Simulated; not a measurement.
`C[O][Al]([CH3])[OH]` + H–F → `C[O][Al]([CH3])[F]` + H₂O at 600 K and 1 bar (ligand exchange at the Al–O bond).

Gas-phase electronic energies from the program, PBE0-D4/def2-TZVP geometries. CCSD(T)/CBS adds triple-zeta CCSD(T) − MP2 to the extrapolated MP2 energy (def2 sets, frozen cores). This one scheme is used for every species. Each species was taken in one conformer, which may not be the lowest.

```
              species  CCSD(T)/CBS energy (Eh)  H − E (kJ/mol)  S (J/(mol·K))
`C[O][Al]([CH3])[OH]`               -472.79725           310.5          487.4
                  H–F               -100.39570            42.3          194.0
 `C[O][Al]([CH3])[F]`               -496.83409           276.0          469.0
                  H₂O                -76.37941            76.8          212.8
```

H − E and S are ideal-gas, rigid-rotor, harmonic terms from PBE0-D4/def2-TZVP, for one conformer and one mirror image of each species. 1 Eh = 2625.50 kJ/mol, R = 8.31446 J/(mol·K).

Problem. By hand: ΔE, ΔH, ΔS and ΔG.

Solution. ΔE = (-496.83409) + (-76.37941) − (-472.79725) − (-100.39570) = -0.02055 Eh = -54.0 kJ/mol. Δ(H − E) = 276.0 + 76.8 − 310.5 − 42.3 = 0.0, so ΔH = -54.0 kJ/mol. ΔS = 469.0 + 212.8 − 487.4 − 194.0 = 0.4 J/(mol·K). ΔG = -54.0 − 600 × (0.4)/1000 = -54.2 kJ/mol.

Problem. By hand: the equilibrium constant, and the temperature at which ΔG would vanish if ΔH and ΔS stayed fixed.

Solution. log₁₀ K = −ΔG/(RT ln 10) = 4.7. ΔH and −TΔS have one sign here, so there is no such temperature.

The number of gas molecules stays the same, so ΔS is small and ΔH decides. A doubt of 5 kJ/mol in ΔE shifts log₁₀ K by 0.4 here. Other conformers and mirror images would add mixing entropy, several J/(mol·K) or more a flexible species. Modes under 60 cm⁻¹, often nearly free rotors, make the harmonic entropy too high. These are equilibria of isolated gas molecules and say nothing of rates. Largest T1 diagnostic: 0.012 (customary marks: 0.02 for closed shells, 0.045 for open ones).

ΔS is within the doubt of such terms, so its sign, and with it that verdict, could turn.

Wall times of runs on species here (2 to 12 atoms): PBE0-D4/def2-TZVP relaxation (4 runs), 0.76 to 68 s each; PBE0-D4/def2-TZVP vibrational analysis (4 runs), 0.8 s to 2.2 min each. They ran on 2 to 4 threads of Arm Neoverse V2 (where recorded). Some hosts were shared, so the times are rough. The program was a development build.
